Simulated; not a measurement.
Relaxing a trial structure of CH3F2GeSi+

The starting geometry of this gas-phase singlet was optimised with GFN2-xTB.

| atom | x (Å) | y (Å) | z (Å) |
| --- | --- | --- | --- |
| C | -2.5390 | -0.9056 | -1.3274 |
| F | -3.1978 | 1.8573 | -1.5597 |
| F | -2.7631 | -0.2261 | 1.4574 |
| Ge | -3.5359 | -1.5537 | 0.5369 |
| Si | -2.0248 | 0.8523 | -1.2213 |
| H | -0.8897 | 1.6483 | -0.8111 |
| H | -3.2403 | -1.0832 | -2.1534 |
| H | -1.7060 | -1.6096 | -1.4263 |

Task: Predict what becomes of its bonds when it is optimised with B3LYP-D3(BJ)/def2-SVP.

Result: A new bond forms, giving a structure with F3 bridging Si5 and Ge4, given below by its coordinates. Distances that change by over a tenth: F3–Ge4 (1.79 → 2.14 Å). Contacts that close: F3–Si5 (2.98 → 1.74 Å).

The energy falls by 1.20 eV over 16 steps:

```csv
step,E − E(last) (eV)
1,1.204
3,0.862
4,0.602
6,0.113
8,0.001
9,0.000
11,0.000
13,0.000
14,0.000
16,0.000
```

Final geometry (Å):

```xyz
8

C    -2.5490   -0.9979   -1.2944
F    -3.2747    1.7989   -1.3393
F    -2.7609    0.4084    0.8262
Ge   -3.3526   -1.6100    0.4338
Si   -2.2029    0.7559   -0.7838
H    -0.8553    1.3190   -0.6638
H    -3.2522   -1.0999   -2.1425
H    -1.6491   -1.5946   -1.5411
```

No frequencies were run, so the end isn't proven a minimum. Run with an electronic-structure code, 26 s on 2 threads of Intel(R) Xeon(R) 6975P-C (Granite Rapids), on a shared host.
